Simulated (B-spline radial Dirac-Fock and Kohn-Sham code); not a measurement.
**Binding energies of At⁴¹⁺**

System: astatine as At⁴¹⁺, configuration [Kr] 4d8; nuclear rms radius 5.5391 fm (A = 210).

Level of theory: Dirac-Fock ΔSCF + Breit + QED; a radial finite-basis atomic code. No correlation. Energies are counted from the vacuum level. Subshells whose hole state is unreliable or did not converge are left out.

All terms are in eV, carry their sign (relaxation lowers the binding energy) and add up to the binding energy; ⟨r⟩ is the mean radius of the orbital in the initial state.

```
subshell  −ε (Koopmans)  relaxation    Gaunt  retardation      QED  binding energy  ⟨r⟩ (bohr)
       K        98195.6      -69.26  -405.16        38.67  -193.66               ?       0.015
      L1        19444.8      -30.54   -48.29         3.73   -30.48         19339.2       0.064
      L2        18737.6      -35.70   -81.25         8.30    -1.33         18627.6       0.052
      L3        16134.9      -31.10   -53.89        12.17    -3.62         16058.4       0.061
      M1         6162.4       -9.16    -9.92         0.77    -7.27          6136.8       0.164
      M2         5847.3      -10.19   -16.47         1.45    -0.52          5821.6       0.155
      M3         5242.9       -8.65   -10.74         2.51    -0.97          5225.0       0.171
      N1         2665.0       -1.57    -3.01         0.29    -2.21          2658.5       0.339
      N2         2521.8       -1.69    -4.84         0.47    -0.15          2515.5       0.336
      N3         2337.9       -1.40    -3.14         0.80    -0.29          2333.9       0.361
    N4,5         2091.6       -1.51    -1.67         0.27     0.09          2088.8       0.358
```

Q: Which binding energy belongs in the row of K?

A: 97566.1 eV, the sum of the terms in that row (to rounding).

For the deepest level, K (1s), the Breit terms make up -0.376 % of the binding energy, QED -0.198 % and orbital relaxation -0.071 %.

Going to the tabulated ground configuration of the next ion removes an electron from N4,5 (4d), computed at 2088.8 eV. NIST lists 2071 ± 4 eV as the ionisation energy of this species (theoretical), -17.76 eV from the computed value. Where a p, d or f shell is open in either ion the computed value averages over both j values and all terms, while the table refers to the lowest levels; that difference holds spin-orbit splitting (largest in heavy or highly charged ions), term energies where several electrons share open shells, and correlation, and it can reach 10 % or more.
